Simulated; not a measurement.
Task: The mean radii <r> (bohr) of the occupied orbitals of an atom or ion are listed with their occupations. All-electron calculation, scalar-relativistic Kohn-Sham, BLYP, spin-polarised, spherical densities, finite nucleus; Fermi nuclear charge, rms radius of each element as measured or else 0.836 A^(1/3) + 0.57 fm. Program: a radial shooting solver on a logarithmic mesh with Libxc functionals.

| orbital | occ. | <r> |
|---|---|---|
| 1s down | 1 | 0.01504 |
| 1s up | 1 | 0.01504 |
| 2s up | 1 | 0.06325 |
| 2s down | 1 | 0.06325 |
| 2p up | 3 | 0.05799 |
| 2p down | 3 | 0.05798 |
| 3s up | 1 | 0.1628 |
| 3s down | 1 | 0.1627 |
| 3p up | 3 | 0.1654 |
| 3p down | 3 | 0.1652 |
| 3d up | 5 | 0.1500 |
| 3d down | 5 | 0.1498 |
| 4s up | 1 | 0.3450 |
| 4s down | 1 | 0.3455 |
| 4p up | 3 | 0.3642 |
| 4p down | 3 | 0.3649 |
| 4d up | 5 | 0.3707 |
| 4d down | 5 | 0.3717 |
| 4f up | 7 | 0.3539 |

Name the element and its charge. Open shells, if any, are filled with parallel spins first.

Result: Z = 86, radon, charge +33: Rn33+ in [Kr] 4d10 4f7. The 1s radius gives Z: for a bare nucleus <r> = (2 gamma + 1)/(2Z) with gamma = sqrt(1 - (Z/c)^2), 0.01487 bohr for Z = 86, and screening makes it slightly larger (0.01504 here). The occupations add up to 53, and the charge is Z minus that.

Time and hardware: the run behind this took 0.19 s (wall time) on one thread (processor not recorded).
